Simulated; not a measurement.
Someone meant to run MP2/aug-cc-pVDZ on Si, charge +1, doublet.

Here is a job for the program.
Input:
```yaml
crystal:
  periodic: [false, false, false]
  atoms:
    - {symbol: Si, position: [0.00000000, 0.00000000, 0.00000000]}
basis:
  gaussian:
    orbitals: aug-cc-pVDZ
total_charge: 1
magnetization: {spin_polarized: true, initial_magnetization: 1}
correlation: {method: mp2}
```

It wrote (shortened):

```
Error: invalid value for `crystal.atoms`: an atom of a molecule in open space has symbol and position_ang alone
```

Problem. Diagnose this run.

Solution. position was typed without its unit. The program stops before any SCF cycle: `Error: invalid value for 'crystal.atoms': an atom of a molecule in open space has symbol and position_ang alone`. Mend: position_ang.
Input:
```diff
   atoms:
-    - {symbol: Si, position: [0.00000000, 0.00000000, 0.00000000]}
+    - {symbol: Si, position_ang: [0.00000000, 0.00000000, 0.00000000]}
 basis:
```
The mended run converges to -288.60486 Eh.
